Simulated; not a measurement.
Ligand exchange: C3H7F + C2H7NZn → C3H9N + C2H5FZn

Species: C3H7F (2-fluoropropane) `CC(C)F`, singlet; C2H7NZn `C[CH2][Zn][NH2]`, singlet; C3H9N (isopropylamine) `CC(C)N`, singlet; C2H5FZn `C[CH2][Zn][F]`, singlet. The partners trade F for NH2: C–F and Zn–NH2 bonds give way to C–NH2 and Zn–F.

Shapes, held fixed at every level: PBE0-D4/def2-TZVP. Flexible molecules stand in one conformer, not always the lowest. Programs: an electronic-structure code. The zero-point and thermal change to 298 K, harmonic and unscaled (PBE0-D4/def2-TZVP), is +5.0 kJ/mol.

| level | kind | ΔH(298 K) (kJ/mol) | core time (sum over the molecules) |
| --- | --- | --- | --- |
| HF/def2-SVP | Hartree–Fock | -70.2 | – |
| SPW92/def2-TZVPP | LDA | -53.5 | 17 s |
| B3LYP-D4/def2-TZVPP | global hybrid | -60.6 | 62 s |
| BHLYP-D4/def2-TZVPP | global hybrid | -62.2 | 39 s |
| PBE0-D4/def2-TZVPP | global hybrid | -60.9 | 39 s |
| r2SCAN0-D4/def2-TZVPP | global hybrid | -60.2 | 63 s |
| wB97X-V/def2-TZVPP | range-separated hybrid | -60.6 | 1.7 min |

wB97X-V/def2-TZVPP gives ΔH(298 K) = -60.6 kJ/mol; the levels span -70.2 to -53.5. The median of the levels is -60.6. No measured value is set beside it here. Relativity is left out for Zn unless named. Core time is wall time times threads, on shared x86 and Arm servers, and rough.

Run times: 32 timed runs behind this (inputs of 9 to 13 atoms) took 1.1 s to 2.7 min of wall time each (median 3.7 s), on 2 to 4 threads of Arm Neoverse V1 or Arm Neoverse V2 (where recorded). Some hosts were shared with other jobs. The program was a development build.
